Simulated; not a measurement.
CH$_{6}$O$_{4}$Si, SMILES `OC(O)(O)O[SiH3]`, relaxed with RKS PBE0-D4/def2-TZVP from a PBE-D4/def2-SVP geometry. The force threshold is 0.005 eV/Å; the program also tests the step.

Total charge 0; spin multiplicity 1.

Start:

```xyz
12

O    -1.228    0.785    0.488
C    -0.414   -0.339    0.667
O    -1.255   -1.408    0.983
O     0.511   -0.041    1.661
O     0.313   -0.674   -0.477
Si    1.040    0.538   -1.430
H    -2.033    0.469    0.032
H    -0.723   -2.217    0.852
H    -0.002    0.325    2.407
H     2.056   -0.198   -2.250
H     0.037    1.177   -2.351
H     1.699    1.584   -0.582
```

Question: By how much does the energy fall, and how many steps does the optimiser take? (Estimate.)

Answer: The calculation gave: 6.24 kJ/mol, in 7 steps, 1 of them rejected.

Question: Which bonds change most? (Best estimate.)

Answer: Computed: O5–Si6 from 1.705 to 1.664 Å; Si6–H11 from 1.504 to 1.484 Å; C2–O5 from 1.397 to 1.378 Å; Si6–H12 from 1.500 to 1.481 Å.

Question: Give the relaxed structure. (Best estimate.)

Answer: Computed: 
```xyz
12

O    -1.239    0.772    0.478
C    -0.411   -0.324    0.656
O    -1.227   -1.404    0.954
O     0.481   -0.026    1.662
O     0.331   -0.627   -0.464
Si    1.043    0.533   -1.422
H    -2.030    0.463    0.023
H    -0.692   -2.199    0.864
H    -0.033    0.292    2.412
H     2.006   -0.223   -2.255
H     0.033    1.180   -2.297
H     1.738    1.561   -0.613
```

Wall time of a run on this molecule (12 atoms): PBE0-D4/def2-TZVP relaxation, 29 s. It ran on 4 threads of Arm Neoverse V2. The host was shared with other jobs. The program was a development build.
